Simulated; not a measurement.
Reactions of CH₆BBrSi, SMILES `[SiH3]BCBr`.

Computed with an electronic-structure code on PBE0-D4/def2-TZVP structures; ΔE is electronic, products minus reactants. CCSD(T)/CBS adds triple-zeta CCSD(T) − MP2 to the extrapolated MP2 energy (def2 sets, frozen cores). For Br, Ga, Ge outer-core shells are correlated without core-valence functions, which leaves a few kJ/mol of doubt a bond. Scalar relativity is left out up to krypton. Each species was taken in one conformer, which may not be the lowest. Close contacts that the SMILES don't draw, and that count in the energies: Br···B 2.29 Å in `[SiH3]BCBr`; Br···B 2.32 Å in `BCBr`; Br···B 2.47 Å in `CBCBr`.

(1) Order these by ΔE at CCSD(T)/CBS, lowest first. (Estimate.)
A. `[SiH3]BCBr` + `OB(O)Cl` → `OBCBr` + `OB([SiH3])Cl`
B. `[SiH3]BCBr` + `N=C1C[SiH2]1` → `[SiH3]/N=C1\C[SiH2]1` + `BCBr`
C. `[SiH3]BCBr` + `COB[SiH3]` → `CBCBr` + `[SiH3]BO[SiH3]`
D. `[SiH3]BCBr` + `CB1CN1` → `CB1CN1[SiH3]` + `BCBr`
E. `[SiH3]BCBr` + `N[CH](O)[GeH3]` → `O[CH]([SiH3])[GeH3]` + `NBCBr`
F. `[SiH3]BCBr` + `N[SiH](O)Cl` → `N[SiH](Cl)O[SiH3]` + `BCBr`
G. `[SiH3]BCBr` + `[GaH3]` → `[SiH3][BH][GaH2]` + `CBr`
H. `[SiH3]BCBr` + `N=C=CN` → `N=C=CNB[SiH3]` + `CBr`

Largest T1 diagnostic: 0.016, for `N=C=CNB[SiH3]`.

Answers

(1) E (-49.2 kcal/mol), C (-44.5 kcal/mol), H (-31.4 kcal/mol), F (-27.0 kcal/mol), D (-20.0 kcal/mol), B (-10.6 kcal/mol), A (-1.0 kcal/mol), G (+5.8 kcal/mol).

Wall times of runs on species here: PBE0-D4/def2-TZVP vibrational analysis (16 runs), 14 s to 4 min each. They ran on 2 to 4 threads of various AMD EPYC, Arm Neoverse and Intel Xeon processors (where recorded), plus one NVIDIA H100 GPU for one of the runs. Some shared hosts and GPUs; development build.
